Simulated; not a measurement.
Dynamic dipole polarisability and lines of the berkelium ion Bk19+, [Xe] 4f14 5d10. All-electron calculation, scalar-relativistic Kohn-Sham, LB94 model potential, spin-unpolarised, spherical densities, finite nucleus; Fermi nuclear charge, rms radius of each element as measured or else 0.836 A^(1/3) + 0.57 fm. Program: a radial shooting solver on a logarithmic mesh with Libxc functionals. Time-dependent linear response with the Hartree and adiabatic LDA kernel, continuum included through the Sternheimer equations, no spin-orbit coupling, so fine structure and intercombination lines are absent. Lines are the poles of the dipole polarisability below minus the highest occupied eigenvalue, found on a grid refined at the orbital gaps; the lowest seven at most are given, and weak or close lines can be missed. The first line takes the name of the lowest orbital gap if no other gap lies below it; otherwise a line is named after a gap within 0.6 % of it, if that gap stands alone.

photon energy (eV)  alpha (bohr^3)
0                           0.3811
41.462                      0.4040
91.215                      0.5290
140.97                       1.269
190.72                     -0.9540
240.48                    -0.02354
290.23                      -1.764
339.98                    -0.07809
389.74                     0.05599
439.49                   -0.008981
489.25                    -0.02202

Lines (eV, oscillator strength): 162.20 (7.644 nm, 5d-6p), f = 1.98; 166.47 (7.448 nm, unassigned), f = 10.4; 249.41 (4.971 nm, unassigned), f = 1.38; 282.05 (4.396 nm, unassigned), f = 0.0110; 289.94 (4.276 nm, 5d-7p), f = 0.362; 351.04 (3.532 nm, 5d-7f), f = 0.0259. Higher lines, where found, are left out when the end of the mesh affects them. Those listed give 92 % of the static polarisability (sum of f/w^2). Orbital energy gaps for comparison: 5d-5f 136.31 eV; 5d-6p 162.45 eV; 5p-6s 247.91 eV; 5d-6f 278.60 eV; 5d-7p 289.30 eV.

Timing: the run behind this needed 8 s (wall time) on one thread (processor not recorded).
